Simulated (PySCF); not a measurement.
Magnetic shielding above rings: a mixed set.

NICS = −σ at a ghost point: NICS(0) at the centroid of the ring atoms, NICS(1) 1 Å to either side along the normal of their mean plane, zz for the tensor component along that normal. Level: GIAO PBE0/pcSseg-1 (PySCF, non-relativistic, gas phase) on the GFN2-xTB geometries, one conformer each. Atom numbers follow the mapped SMILES.

Problem. Order these rings by mean NICS(1)zz, lowest (most negative) first (ppm).
A. ring C2–C3–C4–C5–C6–Si7 in `[F:1][C@@H:2]1[CH2:3][CH2:4][CH2:5][CH2:6][Si@@H:7]1[F:8]`
B. ring C3–N4–N5–C6–C7 in `[CH2:1]=[CH:2][c:3]1[n:4][nH:5][cH:6][c:7]1[O:8][CH3:9]`
C. ring C3–C4–C5–N6–C7–P8 in `[CH3:1][O:2][c:3]1[cH:4][cH:5][n:6][cH:7][p:8]1`
D. ring C5–C6–C7–C8–C9 in `[CH3:1][C@@H:2]1[SiH2:3][CH2:4][C:5]2=[C:6]1[CH:7]=[CH:8][CH2:9]2`
E. ring C5–C6–C7–C8–C9–C10 in `[CH3:1][O:2][c:3]1[o:4][c:5]2[cH:6][cH:7][cH:8][cH:9][c:10]2[p:11]1`
F. ring C3–C4–P5–C6–C7–N8 in `[CH3:1][O:2][c:3]1[cH:4][p:5][cH:6][cH:7][n:8]1`
G. ring C3–C4–C5–C6 in `[CH2:1]=[N:2][C@@H:3]1[CH:4]=[CH:5][C@H:6]1[NH:7][CH:8]=[O:9]`

Solution. E (-29.1), B (-27.2), C (-25.4), F (-23.3), D (-8.3), G (-0.1), A (3.5).

```json
{"SMILES": "COc1oc2ccccc2p1", "ring": "6-membered carbocycle; formal bonds all aromatic", "NICS(0)": "-10.2", "NICS(1)": "-11.8", "NICS(1)zz": "-29.1", "HOMA": "0.98", "rms pucker (Å)": "0.00", "ring atoms with four or more neighbours": "0"}
{"SMILES": "C=Cc1n[nH]cc1OC", "ring": "5-membered ring with 2 N; formal bonds all aromatic", "NICS(0)": "-13.5", "NICS(1)": "-11.1", "NICS(1)zz": "-27.2", "HOMA": "0.91", "rms pucker (Å)": "0.00", "ring atoms with four or more neighbours": "0"}
{"SMILES": "COc1ccncp1", "ring": "6-membered ring with N and P; formal bonds all aromatic", "NICS(0)": "-7.7", "NICS(1)": "-10.6", "NICS(1)zz": "-25.4", "HOMA": "0.86", "rms pucker (Å)": "0.00", "ring atoms with four or more neighbours": "0"}
{"SMILES": "COc1cpccn1", "ring": "6-membered ring with N and P; formal bonds all aromatic", "NICS(0)": "-6.1", "NICS(1)": "-9.6", "NICS(1)zz": "-23.3", "HOMA": "0.94", "rms pucker (Å)": "0.00", "ring atoms with four or more neighbours": "0"}
{"SMILES": "C[C@@H]1[SiH2]CC2=C1C=CC2", "ring": "5-membered carbocycle; formal bonds 2 double, 3 single", "NICS(0)": "-1.5", "NICS(1)": "-4.9", "NICS(1)zz": "-8.3", "HOMA": "–", "rms pucker (Å)": "0.00", "ring atoms with four or more neighbours": "1"}
{"SMILES": "C=N[C@@H]1C=C[C@H]1NC=O", "ring": "4-membered carbocycle; formal bonds 1 double, 3 single", "NICS(0)": "-0.9", "NICS(1)": "-3.2", "NICS(1)zz": "-0.1", "HOMA": "–", "rms pucker (Å)": "0.03", "ring atoms with four or more neighbours": "2"}
{"SMILES": "F[C@@H]1CCCC[Si@@H]1F", "ring": "6-membered ring with Si; formal bonds all single", "NICS(0)": "-1.7", "NICS(1)": "-1.9", "NICS(1)zz": "3.5", "HOMA": "–", "rms pucker (Å)": "0.25", "ring atoms with four or more neighbours": "6"}
```

NICS(0) gives another order. The isotropic NICS(1) gives the same order. Over the 4 rings with a HOMA value its correlation coefficient with NICS(1)zz is -0.40. HOMA uses Krygowski's 1993 parameters; it is left out where a ring has a four-coordinate atom, a triple bond, no multiple bond or a kind of bond without parameters. NICS(1) and NICS(1)zz are means over the two faces.

Run times: 7 timed runs behind this (PBE0/pcSseg-1 NMR shielding; inputs of 14 to 21 atoms) took 23 s to 1.7 min of wall time each (median 34 s), on one thread of various Arm Neoverse and Intel Xeon processors (where recorded). Some machines were shared, so the times are rough.
